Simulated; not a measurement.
Es66+, 33 electrons, occupied as [Ar] 3d10 4s2 4p3 (the NIST ground configuration). Method: scalar-relativistic Kohn-Sham, PBEsol, spin-polarised, spherical densities, finite nucleus; open shells are filled with parallel spins first (spin-orbit coupling, left out, can overturn this in heavy ions); Fermi nuclear charge, rms radius 5.85 fm (estimated from 0.836 A^(1/3) + 0.57 fm); computed with a radial shooting solver on a logarithmic mesh with Libxc functionals.

Normalised radial functions P(r) = r R(r), r in bohr:

r	3p down
0.0005739	0.0120
0.0007237	0.0173
0.00092	0.0252
0.00116	0.0362
0.001475	0.0527
0.00186	0.0756
0.002346	0.1082
0.002982	0.1562
0.003761	0.2215
0.004781	0.3153
0.006029	0.4388
0.007665	0.6082
0.009666	0.8171
0.01229	1.0775
0.0155	1.3557
0.0197	1.6282
0.02484	1.8033
0.03158	1.7801
0.03983	1.4377
0.05023	0.6971
0.06386	-0.4494
0.08053	-1.6942
0.1024	-2.6982
0.1291	-2.9982
0.1641	-2.5082
0.207	-1.5830
0.2631	-0.6984
0.3318	-0.2125
0.4218	-0.0373
0.532	-0.0037
0.6763	-0.0002
0.8529	0.0000

3p down: eigenvalue -9474.8 eV, 1 radial node at r = 0.0585 bohr, <r> = 0.135 bohr, 90 % of the charge inside 0.202 bohr.

The calculation behind this took 0.16 s (wall time) on one thread (processor not recorded).
